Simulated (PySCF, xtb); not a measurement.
C₄H₅, SMILES C(=C)[C]=C, multiplicity 2. Other conformers were not sampled.

Harmonic wavenumbers (cm⁻¹) from GFN2-xTB run with xtb at its own minimum, in rising order: 191, 196, 442, 516, 527, 722, 849, 904, 928, 945, 1085, 1246, 1333, 1401, 1466, 1965, 2989, 3008, 3009, 3123, 3160.

What does r2SCAN-D4/def2-SVP in PySCF 2.14.0 give at its own minimum? (Estimate from the structure and the level; the computed values follow.)

206, 208, 488, 519, 566, 736, 852, 907, 917, 953, 1075, 1202, 1352, 1421, 1480, 1932, 3077, 3117, 3155, 3160, 3279. Paired by order, the mean absolute difference is 38 cm⁻¹ and the zero-point energies are 42.9 and 43.7 kcal/mol.
